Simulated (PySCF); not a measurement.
## Computed data sheet: BCl2(CF3) (`FC(F)(F)B(Cl)Cl`)

BCl2(CF3), CBCl₂F₃.
Z-matrix (Å and degrees, PBE0-D3(BJ)/def2-SVP geometry), rows numbered from 1:
```
B 
Cl  1  1.7286
Cl  1  1.7294  2  122.04
C   1  1.6147  2  119.34  3   177.31
F   4  1.3330  1  112.84  2    24.29
F   4  1.3438  1  108.45  2   -94.93
F   4  1.3353  1  112.38  2   146.11
```

From PBE0-D3(BJ)/def2-SVP geometry optimisation, gas phase (PySCF):

```yaml
Rotational_constants_A_B_C: 2.034, 1.519, 1.027 GHz
```

wB97X-D/def2-SVPD ground state and vertical TDDFT (core frozen in the response) (PySCF):

```yaml
Dipole_moment: 1.44 D
HOMO_energy: -11.77 eV
LUMO_energy: -0.70 eV
HOMO–LUMO_gap: 11.07 eV
Lowest_singlet_excitation: 5.83 eV (213 nm, f = 0.000)
Strongest_line_among_the_10_lowest_singlet_transitions: S3 at 6.94 eV (179 nm, f = 0.159)
Lowest_triplet_excitation_Tamm–Dancoff: 5.46 eV
Static_isotropic_polarisability: 54.6 au
Electronic_spatial_extent_⟨r²⟩_about_the_centre_of_nuclear_charge: 1038 bohr²
```

From B3LYP/pcSseg-1 ground state and GIAO shieldings, non-relativistic (PySCF):

```yaml
13C_chemical_shifts_computed_TMS_as_zero_by_class: 127.0 (C4) ppm
Isotropic_shieldings_of_nuclei_other_than_C_and_H_by_class: 42 (B1), 254 (F5/F6/F7), 651 (Cl2/Cl3) ppm
```

delta-SCF UKS SCAN, pcX-2 on the ionised atom, pcseg-1 elsewhere, spin-free X2C; 2p3/2 from a spin–orbit splitting computed afterwards within the 2p shell (PySCF):

```yaml
Core_binding_energies: B1s 199.5 (B1), Cl2p3/2 207.5 (Cl2/Cl3), C1s 298.3 (C4), F1s 694.3 (F5/F6/F7), Cl1s 2830.1 (Cl2/Cl3) eV
```

Monoisotopic mass (most abundant isotopes): 149.9422 u.

No computed singlet falls in the visible range (750 to 380 nm, 1.65 to 3.26 eV); S1 lies 2.57 eV above its blue end. The largest Löwdin shares of the LUMO are 0.47 on B1, 0.19 on Cl2, 0.18 on Cl3 and 0.08 on C4. The dipole matches unit charges of opposite sign 0.30 Å apart (1 e·Å = 4.8032 D). S1 lies 5.24 eV below the HOMO–LUMO gap. The principal polarisabilities are 44.1, 54.7 and 65.0 au; their mean is the isotropic value. The largest Löwdin shares of the HOMO are 0.53 on Cl3, 0.39 on Cl2 and 0.04 on B1.

Geometry: PBE0-D3(BJ)/def2-SVP; no solvent or vibrations. NMR classes are plain means over equivalent atoms (diastereotopic ones count apart unless rotation or inversion swaps them), as if these changed places fast; in this geometry the members of some classes differ.

Cost: 4 timed runs behind this (inputs of 7 atoms) took 22 s to 1.8 min of wall time each, on one thread of Intel Xeon at 2.5 GHz. Of these: B3LYP/pcSseg-1 NMR shielding, 22 s; TDDFT wB97X-D/def2-SVPD, 54 s; PBE0-D3(BJ)/def2-SVP geometry optimisation, 1.8 min. The times give a sense of scale, and aren't a controlled comparison. The hosts were shared with other jobs, which can slow a run.
